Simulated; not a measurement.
Start from `C[CH](O)[SnH3]` and change one atom or group to get `CC(O)N[SiH3]`.

PBE0-D4/def2-TZVP geometries, multiplicity 1. Each molecule was computed in one conformer, which needn't be the lowest.

Elements past krypton have def2 core potentials.

```tsv
property	`C[CH](O)[SnH3]`
LUMO energy (PBE/def2-TZVPP) / eV	-0.40
HOMO–LUMO gap (ωB97M-V/def2-TZVPP) / eV	11.40
LUMO energy (PBE0/def2-TZVPP) / eV	0.35
size of the dipole moment (PBE/def2-TZVPP) / D	2.02
HOMO–LUMO gap (PBE/def2-TZVPP) / eV	5.84
size of the dipole moment (ωB97M-V/def2-TZVPP) / D	1.98
```

**Question.** What does the change do to each property? (Estimate.)

**Answer.** The program gave:
| property | `CC(O)N[SiH3]` | shift |
| --- | --- | --- |
| LUMO energy (PBE/def2-TZVPP) / eV | -0.54 | -0.14 |
| HOMO–LUMO gap (ωB97M-V/def2-TZVPP) / eV | 11.37 | -0.03 |
| LUMO energy (PBE0/def2-TZVPP) / eV | 0.29 | -0.06 |
| size of the dipole moment (PBE/def2-TZVPP) / D | 0.61 | -1.41 |
| HOMO–LUMO gap (PBE/def2-TZVPP) / eV | 5.21 | -0.63 |
| size of the dipole moment (ωB97M-V/def2-TZVPP) / D | 0.69 | -1.29 |

With PBE0 the HOMO rises by 0.37 eV and the LUMO falls by 0.06 eV, so the gap narrows by about 0.43 eV. PBE moves the HOMO by 0.49 eV and ωB97M-V by 0.20 eV. Dipoles are sizes alone; their direction can turn.

Positive LUMOs are unbound, so they and the gaps depend on the basis.

Wall-clock times of runs on species here (12 to 14 atoms): PBE0-D4/def2-TZVPP single point (2 runs), 2.4 to 3.5 s each; wB97M-V/def2-TZVPP single point (2 runs), 10 to 14 s each; PBE0-D4/def2-TZVP relaxation (2 runs), 18 to 52 s each. They ran on 4 threads of Arm Neoverse V1 or Arm Neoverse V2. The hosts were shared, and the program was a development build.
